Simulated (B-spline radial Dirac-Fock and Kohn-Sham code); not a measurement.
# Conversion-electron coefficients: Ts, 500 keV

Z = 117 (tennessine), transition energy 500 keV. These are calculated numbers from an atomic code on a B-spline grid; the model is a Dirac-Hartree-Slater potential of the neutral atom with a Latter tail (no hole, which puts coefficients of high multipoles low close above an edge), finite nucleus with surface currents. Subshells that would emit electrons below 1 keV are left out.

```tsv
subshell	electron energy (keV)	E5	M1	M2	M3	M4
K	283.05	0.430	1.87	2.79	3.43	4.33
L1	454.78	1.71	0.428	1.04	2.26	5.18
L2	455.62	8.14	0.115	0.269	0.728	2.01
L3	469.77	0.574	0.000525	0.0402	0.473	2.68
M1	487.70	0.642	0.107	0.283	0.671	1.68
M2	488.18	2.83	0.0323	0.0805	0.232	0.680
M3	491.64	0.208	0.000161	0.0133	0.165	0.992
M4	492.45	0.104	5.99e-06	0.000339	0.00403	0.0301
M5	493.01	0.0225	3.12e-06	1.13e-05	0.000545	0.0150
total		16.4	2.61	4.68	8.43	19.1
```

Q: For a pure E5 transition, what fraction of decays emits a photon?

A: 1/(1 + α) = 0.0576 with the total α = 16.4; the total includes the outer subshells that are not listed.
